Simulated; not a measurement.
All values below come from PBE0-D3(BJ)/def2-TZVP. In this run the bonds changed from the drawn structure [CH][SiH3]. No frequencies were computed at this level; a stability line speaks of the orbitals, not of the geometry.

Input:
```yaml
crystal:
  periodic: [false, false, false]
  atoms:
    - { symbol: C, position_ang: [1.302752, -0.540921, -0.099101] }
    - { symbol: Si, position_ang: [-0.465204, 0.00774, -0.004457] }
    - { symbol: H, position_ang: [2.030411, 0.272913, 0.057358] }
    - { symbol: H, position_ang: [-0.67657, 1.3935, -0.378896] }
    - { symbol: H, position_ang: [-0.977976, -0.25869, 1.345543] }
    - { symbol: H, position_ang: [-1.213413, -0.874543, -0.920446] }
basis:
  gaussian: { orbitals: def2-tzvp }
hamiltonian:
  xc: pbe0
  dispersion: d3bj
relax:
  max_steps: 150
```

Output:

```
Functional definition: PBE0
624 factors; their error is unknown
mean field evaluation 1: about -8969.2286 eV, gradient 2.2e1 eV
mean field evaluation 2: about -8969.0213 eV, gradient 2.3e1 eV
mean field evaluation 4: about -8970.6435 eV, gradient 6.9e-1 eV
mean field evaluation 8: about -8970.6722 eV, gradient 2.1e-1 eV
mean field evaluation 16: about -8970.6723 eV, gradient 8.1e-5 eV
mean field -8970.67230590 eV, -329.6661267018 hartree, gradient 8.1e-5 eV, S^2 0.000000; 0 other end points of the search recorded, 0 dependent functions left out
reference -8970.67233392 eV, -329.6661277314 hartree; 12, 12 occupied and 80, 80 virtual orbitals, 624 factors
relax step   1: F+E_penalty+E_count = -8970.74379223 eV  Δ(F+E_penalty+E_count) = +0.000e0 eV  max|allowed force component| = 7.708e-1 eV/Å  Δτ_max = 0.0000 Å  (26 SCF iters, accepted)
these checks for a lower state are left out or cut short: starts, cluster_reference, orbital_swaps, neighbouring_geometries, increment
624 factors; their error is unknown
mean field -8970.76047657 eV, -329.6693669140 hartree, gradient 1.6e-5 eV, S^2 0.000000; 0 other end points of the search recorded, 0 dependent functions left out
reference -8970.76050471 eV, -329.6693679483 hartree; 12, 12 occupied and 80, 80 virtual orbitals, 624 factors
relax step   2: F+E_penalty+E_count = -8970.83182734 eV  Δ(F+E_penalty+E_count) = -8.804e-2 eV  max|allowed force component| = 2.420e-1 eV/Å  Δτ_max = 0.0900 Å  (34 SCF iters, accepted)
these checks for a lower state are left out or cut short: starts, cluster_reference, orbital_swaps, neighbouring_geometries, increment
624 factors; their error is unknown
mean field -8970.78418338 eV, -329.6702381233 hartree, gradient 1.2e-5 eV, S^2 0.000000; 0 other end points of the search recorded, 0 dependent functions left out
reference -8970.78421162 eV, -329.6702391612 hartree; 12, 12 occupied and 80, 80 virtual orbitals, 624 factors
relax step   3: F+E_penalty+E_count = -8970.85552804 eV  Δ(F+E_penalty+E_count) = -2.370e-2 eV  max|allowed force component| = 3.278e-1 eV/Å  Δτ_max = 0.1354 Å  (30 SCF iters, accepted)
these checks for a lower state are left out or cut short: starts, cluster_reference, orbital_swaps, neighbouring_geometries, increment
624 factors; their error is unknown
mean field evaluation 32: about -8970.6498 eV, gradient 4.0e0 eV
mean field -8970.79826886 eV, -329.6707557552 hartree, gradient 1.2e-5 eV, S^2 0.000000; 0 other end points of the search recorded, 0 dependent functions left out
reference -8970.79829717 eV, -329.6707567955 hartree; 12, 12 occupied and 80, 80 virtual orbitals, 624 factors
relax step   4: F+E_penalty+E_count = -8970.86970193 eV  Δ(F+E_penalty+E_count) = -1.417e-2 eV  max|allowed force component| = 4.991e-1 eV/Å  Δτ_max = 0.1335 Å  (36 SCF iters, accepted)
these checks for a lower state are left out or cut short: starts, cluster_reference, orbital_swaps, neighbouring_geometries, increment
624 factors; their error is unknown
mean field -8970.81999530 eV, -329.6715541872 hartree, gradient 2.6e-5 eV, S^2 0.000000; 0 other end points of the search recorded, 0 dependent functions left out
reference -8970.82002359 eV, -329.6715552268 hartree; 12, 12 occupied and 80, 80 virtual orbitals, 624 factors
relax step   5: F+E_penalty+E_count = -8970.89165538 eV  Δ(F+E_penalty+E_count) = -2.195e-2 eV  max|allowed force component| = 3.889e-1 eV/Å  Δτ_max = 0.0837 Å  (30 SCF iters, accepted)
these checks for a lower state are left out or cut short: starts, cluster_reference, orbital_swaps, neighbouring_geometries, increment
624 factors; their error is unknown
mean field -8970.89474873 eV, -329.6743013249 hartree, gradient 1.3e-5 eV, S^2 0.000000; 0 other end points of the search recorded, 0 dependent functions left out
reference -8970.89477663 eV, -329.6743023501 hartree; 12, 12 occupied and 80, 80 virtual orbitals, 624 factors
relax step   6: F+E_penalty+E_count = -8970.96683652 eV  Δ(F+E_penalty+E_count) = -7.518e-2 eV  max|allowed force component| = 3.732e-1 eV/Å  Δτ_max = 0.1953 Å  (36 SCF iters, accepted)
these checks for a lower state are left out or cut short: starts, cluster_reference, orbital_swaps, neighbouring_geometries, increment
624 factors; their error is unknown
mean field -8971.06799313 eV, -329.6806679391 hartree, gradient 1.5e-5 eV, S^2 0.000000; 0 other end points of the search recorded, 0 dependent functions left out
reference -8971.06802065 eV, -329.6806689507 hartree; 12, 12 occupied and 80, 80 virtual orbitals, 624 factors
relax step   7: F+E_penalty+E_count = -8971.14020258 eV  Δ(F+E_penalty+E_count) = -1.734e-1 eV  max|allowed force component| = 8.387e-1 eV/Å  Δτ_max = 0.1901 Å  (36 SCF iters, accepted)
these checks for a lower state are left out or cut short: starts, cluster_reference, orbital_swaps, neighbouring_geometries, increment
624 factors; their error is unknown
mean field evaluation 64: about -8971.3907 eV, gradient 5.3e-1 eV
mean field -8971.42133594 eV, -329.6936530481 hartree, gradient 1.3e-5 eV, S^2 0.000000; 0 other end points of the search recorded, 0 dependent functions left out
reference -8971.42136320 eV, -329.6936540500 hartree; 12, 12 occupied and 80, 80 virtual orbitals, 624 factors
relax step   8: F+E_penalty+E_count = -8971.49306069 eV  Δ(F+E_penalty+E_count) = -3.529e-1 eV  max|allowed force component| = 1.283e0 eV/Å  Δτ_max = 0.1948 Å  (34 SCF iters, accepted)
these checks for a lower state are left out or cut short: starts, cluster_reference, orbital_swaps, neighbouring_geometries, increment
624 factors; their error is unknown
mean field -8971.72874018 eV, -329.7049499453 hartree, gradient 1.5e-5 eV, S^2 0.000000; 0 other end points of the search recorded, 0 dependent functions left out
reference -8971.72876713 eV, -329.7049509360 hartree; 12, 12 occupied and 80, 80 virtual orbitals, 624 factors
relax step   9: F+E_penalty+E_count = -8971.79926376 eV  Δ(F+E_penalty+E_count) = -3.062e-1 eV  max|allowed force component| = 1.362e0 eV/Å  Δτ_max = 0.1950 Å  (34 SCF iters, accepted)
these checks for a lower state are left out or cut short: starts, cluster_reference, orbital_swaps, neighbouring_geometries, increment
624 factors; their error is unknown
mean field -8972.02768685 eV, -329.7159360328 hartree, gradient 1.3e-5 eV, S^2 0.000000; 0 other end points of the search recorded, 0 dependent functions left out
reference -8972.02771359 eV, -329.7159370158 hartree; 12, 12 occupied and 80, 80 virtual orbitals, 624 factors
relax step  10: F+E_penalty+E_count = -8972.10026575 eV  Δ(F+E_penalty+E_count) = -3.010e-1 eV  max|allowed force component| = 1.050e0 eV/Å  Δτ_max = 0.1980 Å  (33 SCF iters, accepted)
these checks for a lower state are left out or cut short: starts, cluster_reference, orbital_swaps, neighbouring_geometries, increment
624 factors; their error is unknown
mean field -8972.46331206 eV, -329.7319449640 hartree, gradient 1.5e-5 eV, S^2 0.000000; 0 other end points of the search recorded, 0 dependent functions left out
reference -8972.46333876 eV, -329.7319459452 hartree; 12, 12 occupied and 80, 80 virtual orbitals, 624 factors
relax step  11: F+E_penalty+E_count = -8972.53977170 eV  Δ(F+E_penalty+E_count) = -4.395e-1 eV  max|allowed force component| = 1.145e0 eV/Å  Δτ_max = 0.1976 Å  (33 SCF iters, accepted)
these checks for a lower state are left out or cut short: starts, cluster_reference, orbital_swaps, neighbouring_geometries, increment
624 factors; their error is unknown
mean field evaluation 96: about -8972.9209 eV, gradient 2.1e-1 eV
mean field -8972.95206463 eV, -329.7499062896 hartree, gradient 1.7e-5 eV, S^2 0.000000; 0 other end points of the search recorded, 0 dependent functions left out
reference -8972.95209126 eV, -329.7499072685 hartree; 12, 12 occupied and 80, 80 virtual orbitals, 624 factors
relax step  12: F+E_penalty+E_count = -8973.02905146 eV  Δ(F+E_penalty+E_count) = -4.893e-1 eV  max|allowed force component| = 1.341e0 eV/Å  Δτ_max = 0.1951 Å  (28 SCF iters, accepted)
these checks for a lower state are left out or cut short: starts, cluster_reference, orbital_swaps, neighbouring_geometries, increment
624 factors; their error is unknown
mean field -8973.44072448 eV, -329.7678642082 hartree, gradient 2.2e-5 eV, S^2 0.000000; 0 other end points of the search recorded, 0 dependent functions left out
reference -8973.44075124 eV, -329.7678651915 hartree; 12, 12 occupied and 80, 80 virtual orbitals, 624 factors
relax step  13: F+E_penalty+E_count = -8973.51748977 eV  Δ(F+E_penalty+E_count) = -4.884e-1 eV  max|allowed force component| = 1.282e0 eV/Å  Δτ_max = 0.1948 Å  (26 SCF iters, accepted)
these checks for a lower state are left out or cut short: starts, cluster_reference, orbital_swaps, neighbouring_geometries, increment
624 factors; their error is unknown
mean field -8973.73892898 eV, -329.7788230214 hartree, gradient 1.1e-5 eV, S^2 0.000000; 0 other end points of the search recorded, 0 dependent functions left out
reference -8973.73895566 eV, -329.7788240016 hartree; 12, 12 occupied and 80, 80 virtual orbitals, 624 factors
relax step  14: F+E_penalty+E_count = -8973.81544064 eV  Δ(F+E_penalty+E_count) = -2.980e-1 eV  max|allowed force component| = 1.396e0 eV/Å  Δτ_max = 0.1950 Å  (28 SCF iters, accepted)
these checks for a lower state are left out or cut short: starts, cluster_reference, orbital_swaps, neighbouring_geometries, increment
624 factors; their error is unknown
mean field -8973.89190322 eV, -329.7844447208 hartree, gradient 2.1e-5 eV, S^2 0.000000; 0 other end points of the search recorded, 0 dependent functions left out
reference -8973.89192960 eV, -329.7844456903 hartree; 12, 12 occupied and 80, 80 virtual orbitals, 624 factors
relax step  15: F+E_penalty+E_count = -8973.96855799 eV  Δ(F+E_penalty+E_count) = -1.531e-1 eV  max|allowed force component| = 2.103e-1 eV/Å  Δτ_max = 0.1939 Å  (27 SCF iters, accepted)
these checks for a lower state are left out or cut short: starts, cluster_reference, orbital_swaps, neighbouring_geometries, increment
624 factors; their error is unknown
mean field evaluation 128: about -8973.8991 eV, gradient 1.5e-5 eV
mean field -8973.89905862 eV, -329.7847076772 hartree, gradient 1.5e-5 eV, S^2 0.000000; 0 other end points of the search recorded, 0 dependent functions left out
reference -8973.89908509 eV, -329.7847086497 hartree; 12, 12 occupied and 80, 80 virtual orbitals, 624 factors
relax step  16: F+E_penalty+E_count = -8973.97565099 eV  Δ(F+E_penalty+E_count) = -7.093e-3 eV  max|allowed force component| = 1.525e-1 eV/Å  Δτ_max = 0.0178 Å  (30 SCF iters, accepted)
these checks for a lower state are left out or cut short: starts, cluster_reference, orbital_swaps, neighbouring_geometries, increment
624 factors; their error is unknown
mean field -8973.90119253 eV, -329.7847860967 hartree, gradient 1.5e-5 eV, S^2 0.000000; 0 other end points of the search recorded, 0 dependent functions left out
reference -8973.90121900 eV, -329.7847870694 hartree; 12, 12 occupied and 80, 80 virtual orbitals, 624 factors
relax step  17: F+E_penalty+E_count = -8973.97771614 eV  Δ(F+E_penalty+E_count) = -2.065e-3 eV  max|allowed force component| = 2.591e-2 eV/Å  Δτ_max = 0.0166 Å  (29 SCF iters, accepted)
these checks for a lower state are left out or cut short: starts, cluster_reference, orbital_swaps, neighbouring_geometries, increment
624 factors; their error is unknown
mean field -8973.90129915 eV, -329.7847900150 hartree, gradient 1.5e-5 eV, S^2 0.000000; 0 other end points of the search recorded, 0 dependent functions left out
reference -8973.90132563 eV, -329.7847909880 hartree; 12, 12 occupied and 80, 80 virtual orbitals, 624 factors
relax step  18: F+E_penalty+E_count = -8973.97783981 eV  Δ(F+E_penalty+E_count) = -1.237e-4 eV  max|allowed force component| = 9.645e-3 eV/Å  Δτ_max = 0.0056 Å  (29 SCF iters, accepted)
624 factors; their error is unknown
mean field evaluation 160: about -8973.9013 eV, gradient 4.1e-5 eV
mean field -8973.90129915 eV, -329.7847900150 hartree, gradient 2.3e-5 eV, S^2 0.000000; 1 other end points of the search recorded, 0 dependent functions left out
reference -8973.90132563 eV, -329.7847909880 hartree; 12, 12 occupied and 80, 80 virtual orbitals, 624 factors
Total energy: -8973.97786628 eV, -329.7876038053 hartree
Atom 0 at     0.730123    -0.250892     0.505489 Å, force     0.005858    -0.001034     0.003316 eV/Å
Atom 1 at    -0.613784     0.210917    -0.424894 Å, force    -0.009367     0.002600    -0.006213 eV/Å
Atom 2 at     1.562969     0.418425     0.687518 Å, force    -0.003191    -0.002580    -0.000374 eV/Å
Atom 3 at    -0.733710     1.548823    -1.043031 Å, force    -0.000917    -0.009645     0.003366 eV/Å
Atom 4 at     0.809916    -1.233818     0.955110 Å, force     0.000058     0.002536    -0.001064 eV/Å
Atom 5 at    -1.755514    -0.693456    -0.680192 Å, force     0.007559     0.008123     0.000969 eV/Å
Dipole moment:    -0.123942     0.042587    -0.085827 e Å
```

Cost: around 24 core-seconds (rough).
